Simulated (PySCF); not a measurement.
Compound: In(IMe)H3, C₅H₁₁InN₂.
Cartesian coordinates in Å at the PBE0-D3(BJ)/def2-SVP level; atoms count from 1:
```
atom  x, y, z in Å
In1    0.0151   -0.0336   -2.5150
C2     0.0111    0.0118   -0.1946
N3    -0.1068    1.0751    0.6281
C4    -0.2376    2.4426    0.1662
C5    -0.0983    0.6866    1.9501
C6     0.0335   -0.6668    1.9520
N7     0.1003   -1.0519    0.6310
C8     0.2344   -2.4187    0.1688
H9    -1.2035    2.5889   -0.3360
H10   -0.1634    3.1189    1.0265
H11    0.5613    2.6741   -0.5495
H12   -0.1793    1.3933    2.7713
H13    0.0921   -1.3739    2.7749
H14    1.0265   -2.4773   -0.5886
H15    0.4957   -3.0612    1.0185
H16   -0.7042   -2.7665   -0.2842
H17    1.7349   -0.1149   -2.8444
H18   -0.7879    1.4774   -2.8895
H19   -0.8866   -1.5104   -2.8008
```

NICS is the negative of the GIAO shielding at a point without a nucleus: at the ring centre (0) and 1 Å above and below it (1); zz is the component along the ring normal. Level: GIAO KT2/pcSseg-1 (def2-TZVP on In) (PySCF, non-relativistic apart from core potentials, gas phase) on the PBE0-D3(BJ)/def2-SVP geometry, one conformer. Atoms past krypton carry core potentials. Spin–orbit coupling is left out although an atom past zinc is present.

Ring bond lengths (Å): C2–N3 1.350, N3–C5 1.378, C5–C6 1.360, C6–N7 1.378, N7–C2 1.350.

Q: Give the NICS values of each ring in ppm.

A: 
```tsv
ring	type	NICS(0)	NICS(1), two faces	NICS(1)zz, two faces	rms pucker (Å)	centre to ring atoms, mean (Å)
C2–N3–C5–C6–N7	5-membered ring with 2 N	-13.4	-10.3 / -10.4	-25.9 / -26.5	0.00	1.16
```

Q: What can be read from them?

A: 
- C2–N3–C5–C6–N7: mean NICS(1)zz -26.2 ppm, shielded.

Q: What field does 7.05 T along the ring normal induce along that normal at the second NICS(1) probe listed for ring C2–N3–C5–C6–N7, 1 Å off the ring?

A: NICSzz × B0 = -26.5 ppm × 7.05 T = -187 μT, against the applied field.

Q: How shielded are the nuclei of the rings and their hydrogens (means over atoms taken as equivalent)?

A: 
```
   atoms                  environment  σ isotropic (ppm)  principal values of the symmetric part, first atom (ppm)
      C2  carbon bonded to In and 2 N                5.4                                       -115.4, 12.2, 119.3
 N3 (×2)       nitrogen bonded to 3 C               60.3                                        -58.8, 87.4, 153.3
 C5 (×2)  carbon bonded to C, N and H               66.9                                          3.0, 73.4, 123.8
H12 (×2)           hydrogen on carbon              24.56                                          21.7, 24.9, 27.2
```

Q: How do the values depend on the level or the medium?

A: 
| level | NICS(0), C2–N3–C5–C6–N7 | mean NICS(1)zz, C2–N3–C5–C6–N7 |
| --- | --- | --- |
| KT2/pcSseg-1 (def2-TZVP on In), gas | -13.4 | -26.2 |
| PBE0/pcSseg-1 (def2-TZVP on In), gas | -13.1 | -26.4 |

The geometry is the same throughout.

The run took 57 s on Arm Neoverse V2, one thread, no GPU, shared host with 32 logical CPUs at a one-minute load of 22, and the process peaked at 1.0 GiB of memory. This is the whole shielding run at KT2/pcSseg-1 (def2-TZVP on In), SCF included.
